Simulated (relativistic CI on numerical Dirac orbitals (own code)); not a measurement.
**Db45+: q coefficients and field-shift factors**

These numbers are calculated, not measured: Dirac-Coulomb-Breit CI, orbitals from a KLI potential per configuration, derivatives by finite differences, unscaled Slater integrals, QED left out (own radial code, finite nucleus).

Configurations in the expansion (outside the closed core [Kr]): 4d¹⁰4f¹⁴, 4d¹⁰4f¹³5s, 4d¹⁰4f¹²5s², 4d¹⁰4f¹³5p, 4d¹⁰4f¹²5s5p, 4d¹⁰4f¹³5d, 4d⁹4f¹⁴5s, 4d¹⁰4f¹²5p². Levels of other configurations are missing.

With x = (α/α₀)² − 1 an excitation energy changes as ω = ω₀ + qx; K = 2q/ω₀ is the relative enhancement. Terms are leading LS components, so labels can repeat. The field-shift factor is F = δν/δ⟨r²⟩ for the transition from the lowest level.

Lowest level 4d¹⁰4f¹⁴ ¹S0.

| Level | ω₀ (cm⁻¹) | q (cm⁻¹) | F (GHz/fm²) |
| --- | --- | --- | --- |
| 4d¹⁰4f¹³5s ³F°4 | 2600779 | -3.366e+06 | 16700 |
| 4d¹⁰4f¹³5s ¹F°3 | 2610325 | -3.361e+06 | 16600 |
| 4d¹⁰4f¹³5s ³F°2 | 2810058 | -3.174e+06 | 16700 |
| 4d¹⁰4f¹³5s ³F°3 | 2817054 | -3.171e+06 | 16700 |
| 4d¹⁰4f¹³5p ³D3 | 3400390 | -3.139e+06 | 3170 |
| 4d¹⁰4f¹³5p ³G4 | 3407519 | -3.137e+06 | 3160 |
| 4d¹⁰4f¹³5p ³G3 | 3610967 | -2.948e+06 | 3210 |
| 4d¹⁰4f¹³5p ³F2 | 3623816 | -2.939e+06 | 3210 |
| 4d¹⁰4f¹³5p ³G5 | 4879280 | -772400 | 384 |
| 4d¹⁰4f¹³5p ¹D2 | 4880334 | -776100 | 428 |
| 4d¹⁰4f¹³5p ¹F3 | 4895364 | -775300 | 409 |
| 4d¹⁰4f¹³5p ³F4 | 4911887 | -770100 | 385 |
| 4d¹⁰4f¹³5p ³D1 | 5070847 | -583100 | 462 |

At this charge energies of transitions that change n are usually good to better than 1 %, and those within a shell (Δn = 0) to a few per cent.

Problem. Which transition from the lowest level has the largest |K|?

Solution. 4d¹⁰4f¹³5s ³F°4 at 2600779 cm⁻¹, K = -2.59.
